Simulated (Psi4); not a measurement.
Someone meant to run WB97X/pcseg-1 (Psi4) on CH$_{3}$N$_{2}$S, doublet, geometry from GFN2-xTB.

Here is a job for Psi4.
```
memory 2 GB

molecule mol {
0 2
N     0.91406629   -0.95725259    0.86191633
C    -0,03450728   -0.35682102    0.26787259
N    -1.31290476   -0.74035543    0.39672808
S     0.29385271    1.03075722   -0.74617794
H     1.84978886   -0.59957326    0.73958914
H    -1.52032107   -1.56769339    0.92868803
H    -2.03219825   -0.30066655   -0.14717652
}

set basis pcseg-1
set reference uks

energy('wb97x')
print_variables()
```

What the program printed (banner, timings and long lists left out):

```
Traceback (most recent call last):
  File "psi4", line 375, in <module>
  File "<string>", line 15, in <module>
  File "site-packages/psi4/driver/molutil.py", line 285, in geometry
  File "site-packages/qcelemental/molparse/from_string.py", line 263, in from_string
  File "site-packages/qcelemental/molparse/from_string.py", line 237, in from_string
  File "site-packages/qcelemental/molparse/from_string.py", line 218, in parse_as_psi4_ish

qcelemental.exceptions.MoleculeFormatError: Unprocessable Molecule remnants under [psi4, xyz, xyz+, psi4+]:
C    -0,03450728   -0.35682102    0.26787259

Printing out the relevant lines from the Psithon --> Python processed input file:
    from psi4.driver.wrapper_database import database, db, DB_RGT, DB_RXN
    from psi4.driver.wrapper_autofrag import auto_fragments
    psi4_io = core.IOManager.shared_object()
    core.set_memory_bytes(2000000000)

--> mol = geometry("""
    0 2
    N     0.91406629   -0.95725259    0.86191633
    C    -0,03450728   -0.35682102    0.26787259
    N    -1.31290476   -0.74035543    0.39672808
    S     0.29385271    1.03075722   -0.74617794

!------------------------------------------------------------------!
!                                                                  !
!  Unprocessable Molecule remnants under [psi4, xyz, xyz+, psi4+]: !
! C    -0,03450728   -0.35682102    0.26787259                     !
!                                                                  !
!------------------------------------------------------------------!
```

Task: Find the mistake and give the fix.

Result: A coordinate of atom 2 has a decimal comma. The program stops before any SCF cycle: `qcelemental.exceptions.MoleculeFormatError: Unprocessable Molecule remnants under [psi4, xyz, xyz+, psi4+]:`. Mend: use a decimal point.
```diff
 0 2
-N     0.91406629   -0.95725259    0.86191633
-C    -0,03450728   -0.35682102    0.26787259
-N    -1.31290476   -0.74035543    0.39672808
-S     0.29385271    1.03075722   -0.74617794
-H     1.84978886   -0.59957326    0.73958914
-H    -1.52032107   -1.56769339    0.92868803
-H    -2.03219825   -0.30066655   -0.14717652
+  N     0.914066   -0.957253    0.861916
+  C    -0.034507   -0.356821    0.267873
+  N    -1.312905   -0.740355    0.396728
+  S     0.293853    1.030757   -0.746178
+  H     1.849789   -0.599573    0.739589
+  H    -1.520321   -1.567693    0.928688
+  H    -2.032198   -0.300667   -0.147177
 }
```
The mended run converges to -547.46826 Eh.
